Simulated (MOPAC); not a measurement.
MOPAC input (PM3):

```
PM3 PRECISE GNORM=0.05 LET XYZ CHARGE=-1 GEO-OK AUX(PRECISION=9) THREADS=1
F3

F    -0.00000000 1   -0.00000000 1   -1.72817000 1
F     0.00000000 1    0.00000000 1    0.00000000 1
F     0.00000000 1    0.00000000 1    1.72817000 1
```

From the output:

```
                                                       MOPAC v23.2.5 Linux

          FINAL HEAT OF FORMATION =        -81.82700 KCAL/MOL =    -342.36419 KJ/MOL

          COSMO AREA              =         69.96 SQUARE ANGSTROMS
          COSMO VOLUME            =         48.61 CUBIC ANGSTROMS

          GRADIENT NORM           =          0.00040          =       0.00023 PER ATOM
          IONIZATION POTENTIAL    =          5.099674 EV
          HOMO LUMO ENERGIES (EV) =         -5.100  6.347
          NO. OF FILLED LEVELS    =         11
          MOLECULAR WEIGHT        =         56.9952         POINT GROUP:  D*h

          MOLECULAR DIMENSIONS (Angstroms)

            Atom       Atom       Distance
            F     3    F     1     3.10616
            F     3    F     1     0.00000
            F     1    F     2     0.00000

          SCF CALCULATIONS        =          7

   ATOM   CHEMICAL          X               Y               Z
  NUMBER   SYMBOL      (ANGSTROMS)     (ANGSTROMS)     (ANGSTROMS)

     1       F          0.00000000  *  -0.00000000  *  -1.55307774  *
     2       F         -0.00000000  *   0.00000000  *  -0.00000000  *
     3       F          0.00000000  *   0.00000000  *   1.55307774  *

                             CARTESIAN COORDINATES

   1    F        0.000000000    -0.000000000    -1.553077741
   2    F       -0.000000000     0.000000000    -0.000000000
   3    F        0.000000000     0.000000000     1.553077741

           Empirical Formula: F3  =     3 atoms

      MOLECULAR POINT GROUP   :   D*h

                  EIGENVALUES
 -15.72947 -14.03120 -11.78428 -11.05872 -11.05872 -11.01663  -7.73201  -7.73201
  -7.08158  -7.08158  -5.09967   6.34740

              NET ATOMIC CHARGES AND DIPOLE CONTRIBUTIONS

  ATOM NO.   TYPE          CHARGE      No. of ELECS.   s-Pop       p-Pop
    1          F          -0.492451        7.4925     1.97420     5.51826
    2          F          -0.015098        7.0151     2.00000     5.01510
    3          F          -0.492451        7.4925     1.97420     5.51826
 DIPOLE           X         Y         Z       TOTAL
 POINT-CHG.    -0.000    -0.000    -0.000     0.000
 HYBRID        -0.000     0.000     0.000     0.000
 SUM           -0.000     0.000    -0.000     0.000

          ATOMIC ORBITAL ELECTRON POPULATIONS

     Atom    s        px        py        pz
    1  F   1.97420   2.00000   2.00000   1.51826
    2  F   2.00000   2.00000   2.00000   1.01510
    3  F   1.97420   2.00000   2.00000   1.51826

 **********************
 *                    *
 * JOB ENDED NORMALLY *
 *                    *
 **********************

 == MOPAC DONE ==
```

The dipole moment of an ion depends on the origin.

The geometry given is a B3LYP-D3(BJ)/def2-TZVP minimum.
